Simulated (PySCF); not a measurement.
# Telling isomers of C10H8O apart by NMR

PySCF 2.14.0 with density-fitted response routines calculation with shieldings: GIAO PBE0/pcSseg-1 and coordinates at the GFN2-xTB level; fast rotation and ring inversion assumed for equivalent nuclei, no relativistic terms, one conformer, no solvent model.

References, each an isolated molecule treated in the same way: TMS for ¹H (σref 31.72) and ¹³C (σref 186.93). Where no couplings were computed, multiplicities follow the n + 1 count of equivalent neighbours, and m marks all less simple cases (inequivalent or close neighbours, rings, F or P nearby). Shifts are as computed. Against solution values, carbons near 30 ppm lie about +3 ppm off and those near 130 ppm about +5 ppm. Of 1211 compounds with measured shifts, 218 miss one by over three times the rms of a fit or turn the order of signals round; such compounds aren't used in these exercises.

(1) Tabulate the signals of `C#CC1=C/C(=C/C(C)=O)C1=C`, `C#Cc1ccccc1C(C)=O`, `c1ccc(-c2ccoc2)cc1`, `c1ccc(-c2ccco2)cc1` and their relative energies.

(2) What is the quickest way to tell C#CC1=C/C(=C/C(C)=O)C1=C from c1ccc(-c2ccoc2)cc1?

(3) What is the quickest way to tell C#CC1=C/C(=C/C(C)=O)C1=C from c1ccc(-c2ccco2)cc1?

(4) What is the quickest way to tell C#Cc1ccccc1C(C)=O from c1ccc(-c2ccoc2)cc1?

## Answers

(1) 
| SMILES | carbon types | δC | δH | E rel. (kcal/mol) |
| --- | --- | --- | --- | --- |
| C#CC1=C/C(=C/C(C)=O)C1=C | 5×C 3×CH 1×CH2 1×CH3 | 200.3, 164.5, 157.2, 156.0, 150.9, 117.6, 115.0, 109.1, 79.4, 35.5 | 7.09 (s, 1H), 6.97 (br s, 1H), 5.90 (s, 1H), 5.59 (br s, 1H), 3.96 (s, 1H), 2.28 (s, 3H) | 92.3 |
| C#Cc1ccccc1C(C)=O | 4×C 5×CH 1×CH3 | 205.3, 147.2, 142.4, 137.0, 136.3, 134.6, 124.9, 97.1, 90.2, 34.9 | 8.18 (d, 1H), 8.03 (d, 1H), 7.73 (m, 1H), 7.72 (m, 1H), 3.33 (s, 1H), 2.95 (s, 3H) | 35.7 |
| c1ccc(-c2ccoc2)cc1 | 2×C 8×CH | 148.7, 143.7, 138.1, 134.9, 134.5, 132.3, 131.1, 116.0 | 7.91 (m, 1H), 7.83 (m, 2H), 7.70 (m, 2H), 7.58 (m, 1H), 7.54 (t, 1H), 7.01 (m, 1H) | 3.3 |
| c1ccc(-c2ccco2)cc1 | 2×C 8×CH | 160.3, 146.5, 135.8, 134.2, 132.3, 128.0, 119.0, 112.5 | 8.07 (d, 2H), 7.67 (m, 2H), 7.56 (m, 1H), 7.45 (t, 1H), 7.17 (m, 1H), 6.81 (m, 1H) | 0.0 |

Energies are electronic energies at PBE0/pcSseg-1 on these geometries, without zero-point or thermal terms, each for the one conformer computed, which needn't be the lowest.

(2) Count the carbon signals: 10 against 8. The first has a ketone carbonyl carbon (C) at 200.3 ppm, the second an aromatic CH at 134.5 ppm. Their most deshielded carbons lie at 200.3 and 148.7 ppm. In the proton spectra the most deshielded non-exchanging signals are 7.09 (s, 1H) and 7.91 (m, 1H).

(3) Count the carbon signals: 10 against 8. The first has a terminal =CH2 carbon at 115.0 ppm, the second an aromatic CH at 134.2 ppm. Their most deshielded carbons lie at 200.3 and 160.3 ppm. In the proton spectra the most deshielded non-exchanging signals are 7.09 (s, 1H) and 8.07 (d, 2H).

(4) Count the carbon signals: 10 against 8. The first has a ketone carbonyl carbon (C) at 205.3 ppm, the second an aromatic CH at 116.0 ppm. Their most deshielded carbons lie at 205.3 and 148.7 ppm.

Timing: 4 timed runs behind this (PBE0/pcSseg-1 NMR shielding; inputs of 19 atoms) needed 38 s to 1.8 min of wall time each, on one thread of Intel Xeon Platinum 8488C (where recorded). Some hosts were shared with other jobs.
